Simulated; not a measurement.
The oganesson ion Og7+, 111 electrons, occupied as [Rn] 5f13 6d10 7s2 (not the ground configuration).

All-electron calculation, scalar-relativistic Kohn-Sham, LDA (Slater exchange, Perdew-Wang correlation), spin-polarised, spherical densities, finite nucleus; open shells are filled with parallel spins first (spin-orbit coupling, left out, can overturn this in heavy ions); Fermi nuclear charge, rms radius 6.14 fm (estimated from 0.836 A^(1/3) + 0.57 fm). Program: a radial shooting solver on a logarithmic mesh with Libxc functionals.

Energy parts (eV):
part                       energy
total                 -1472553.93
kinetic                2053904.10
electron-nucleus      -4008379.64
Hartree                 501703.39
exchange-correlation    -19781.77

Orbitals (lengths in bohr, moments of r in powers of bohr; r(90%) holds 90 % of the orbital's charge):
| orbital | occ. | eigenvalue (eV) | <r^2> | r(90%) | <r> |
|---|---|---|---|---|---|
| 1s up | 1 | -222624.7 | 0.0001154 | 0.0170 | 0.008808 |
| 1s down | 1 | -222624.7 | 0.0001154 | 0.0170 | 0.008808 |
| 2s up | 1 | -46687.92 | 0.001666 | 0.0591 | 0.03709 |
| 2s down | 1 | -46687.89 | 0.001666 | 0.0591 | 0.03709 |
| 2p up | 3 | -33628.88 | 0.001858 | 0.0640 | 0.03877 |
| 2p down | 3 | -33628.85 | 0.001858 | 0.0640 | 0.03877 |
| 3s up | 1 | -12761.01 | 0.01099 | 0.145 | 0.09767 |
| 3s down | 1 | -12760.69 | 0.01099 | 0.145 | 0.09766 |
| 3p up | 3 | -9304.190 | 0.01391 | 0.164 | 0.1093 |
| 3p down | 3 | -9303.824 | 0.01391 | 0.164 | 0.1093 |
| 3d up | 5 | -7438.567 | 0.01203 | 0.157 | 0.1015 |
| 3d down | 5 | -7438.255 | 0.01203 | 0.157 | 0.1015 |
| 4s up | 1 | -3826.543 | 0.04901 | 0.298 | 0.2082 |
| 4s down | 1 | -3826.286 | 0.04901 | 0.298 | 0.2082 |
| 4p up | 3 | -2710.567 | 0.06469 | 0.344 | 0.2386 |
| 4p down | 3 | -2710.337 | 0.06469 | 0.344 | 0.2386 |
| 4d up | 5 | -2003.207 | 0.07001 | 0.363 | 0.2469 |
| 4d down | 5 | -2002.953 | 0.07001 | 0.363 | 0.2469 |
| 4f up | 7 | -1376.722 | 0.06237 | 0.353 | 0.2330 |
| 4f down | 7 | -1376.380 | 0.06236 | 0.353 | 0.2330 |
| 5s up | 1 | -1128.464 | 0.1847 | 0.571 | 0.4063 |
| 5s down | 1 | -1127.670 | 0.1846 | 0.571 | 0.4062 |
| 5p up | 3 | -749.6701 | 0.2553 | 0.674 | 0.4771 |
| 5p down | 3 | -748.7227 | 0.2552 | 0.674 | 0.4770 |
| 5d up | 5 | -485.2834 | 0.3213 | 0.764 | 0.5332 |
| 5d down | 5 | -484.3185 | 0.3214 | 0.764 | 0.5332 |
| 5f up | 7 | -247.4862 | 0.4203 | 0.896 | 0.6045 |
| 5f down | 6 | -246.5719 | 0.4209 | 0.897 | 0.6049 |
| 6s up | 1 | -311.1832 | 0.7022 | 1.11 | 0.7948 |
| 6s down | 1 | -310.5600 | 0.7032 | 1.11 | 0.7954 |
| 6p up | 3 | -198.1315 | 1.073 | 1.38 | 0.9815 |
| 6p down | 3 | -197.7611 | 1.075 | 1.38 | 0.9824 |
| 6d up | 5 | -118.3594 | 1.692 | 1.76 | 1.229 |
| 6d down | 5 | -118.1670 | 1.696 | 1.76 | 1.230 |
| 7s up | 1 | -104.0602 | 2.909 | 2.26 | 1.623 |
| 7s down | 1 | -103.9685 | 2.914 | 2.26 | 1.624 |

The highest occupied level is 7s down at -103.97 eV. The spin density at the nucleus is -4.38 e/bohr^3 (1s -0.06, 2s -8.25, 3s -35.99, 4s 26.50, 5s -72.85, 6s 75.15, 7s 11.13). The density falls to 0.001 e/bohr^3 at r = 2.95 bohr. Summed over all electrons, <r^2> = 43.49 bohr^2, which gives a Langevin (diamagnetic) susceptibility term of -34.4 x 10^-6 cm^3/mol. The electron density at the nucleus is 7.148e+07 e/bohr^3 (large components only).

Time and hardware: the run behind this took 0.39 s of wall time on one thread (processor not recorded).
